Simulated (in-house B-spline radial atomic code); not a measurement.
Ionisation energies along the 23-electron series, configuration 1s2 2s2 2p6 3s2 3p6 3d3/2(4) 3d5/2(1), as differences of self-consistent energies. Dirac energy differences include first-order Breit, QED and recoil terms. NIST's values go from ground level to ground level; the uncertainty of those that are theory runs from under 0.1 % in few-electron ions to several per cent in heavy many-electron ones. Computed with a radial B-spline atomic code at the basis-set limit: Dirac-Hartree-Fock, jj configuration that fills j = l - 1/2 first, finite nuclei.

A number in brackets counts the electrons of a j subshell.

```csv
ion,configuration after,ionisation energy (eV),IE/(q+1)² (eV),-ε less Coulomb ΔSCF (eV),Breit and QED recoil part (eV),tabulated value (eV),tabulated kind,computed minus tabulated (eV)
Er45+,[Ar] 3d3/2(4),3740.3,1.7676,2.5974,-1.3218,3742,tabulated theory,-2
Tm46+,[Ar] 3d3/2(4),3893.4,1.7625,2.5975,-1.4175,3895,tabulated theory,-2
Yb47+,[Ar] 3d3/2(4),4049.7,1.7577,2.5974,-1.5175,4051,tabulated theory,-1
Lu48+,[Ar] 3d3/2(4),4208.9,1.753,2.5973,-1.6219,4211,tabulated theory,-2
Hf49+,[Ar] 3d3/2(4),4371.2,1.7485,2.597,-1.7306,4372,tabulated theory,-1
Ta50+,[Ar] 3d3/2(4),4536.5,1.7441,2.5966,-1.8439,4537,tabulated theory,0
W51+,[Ar] 3d3/2(4),4704.9,1.74,2.5961,-1.9618,4709,semi-empirical,-4
Re52+,[Ar] 3d3/2(4),4876.3,1.736,2.5955,-2.0844,4877,tabulated theory,-1
Os53+,[Ar] 3d3/2(4),5050.8,1.7321,2.5948,-2.2117,5052,tabulated theory,-1
Ir54+,[Ar] 3d3/2(4),5228.3,1.7284,2.594,-2.344,5229,tabulated theory,-1
Pt55+,[Ar] 3d3/2(4),5408.8,1.7248,2.5931,-2.4813,5410,tabulated theory,-1
Au56+,[Ar] 3d3/2(4),5592.5,1.7213,2.5921,-2.6236,5594,tabulated theory,-2
Hg57+,[Ar] 3d3/2(4),5779.1,1.7179,2.591,-2.771,5780,tabulated theory,-1
Tl58+,[Ar] 3d3/2(4),5968.8,1.7147,2.5898,-2.9236,5969,tabulated theory,0
Pb59+,[Ar] 3d3/2(4),6161.6,1.7116,2.5885,-3.0816,6162,tabulated theory,0
Bi60+,[Ar] 3d3/2(4),6357.4,1.7085,2.5871,-3.2451,6358,tabulated theory,-1
Po61+,[Ar] 3d3/2(4),6556.3,1.7056,2.5856,-3.4141,6557,tabulated theory,-1
At62+,[Ar] 3d3/2(4),6758.2,1.7027,2.584,-3.5886,6759,tabulated theory,-1
Rn63+,[Ar] 3d3/2(4),6963.2,1.7,2.5823,-3.7687,6964,tabulated theory,-1
Fr64+,[Ar] 3d3/2(4),7171.3,1.6973,2.5804,-3.9548,7172,tabulated theory,-1
Ra65+,[Ar] 3d3/2(4),7382.4,1.6948,2.5785,-4.1467,7380,tabulated theory,2
Ac66+,[Ar] 3d3/2(4),7596.6,1.6923,2.5764,-4.3445,7600,tabulated theory,-3
Th67+,[Ar] 3d3/2(4),7813.8,1.6898,2.5743,-4.5484,7810,tabulated theory,4
```

Time and hardware: 46 timed runs behind this took 0.18 to 1.2 s of wall time each (median 0.29 s), on one thread (processor not recorded).
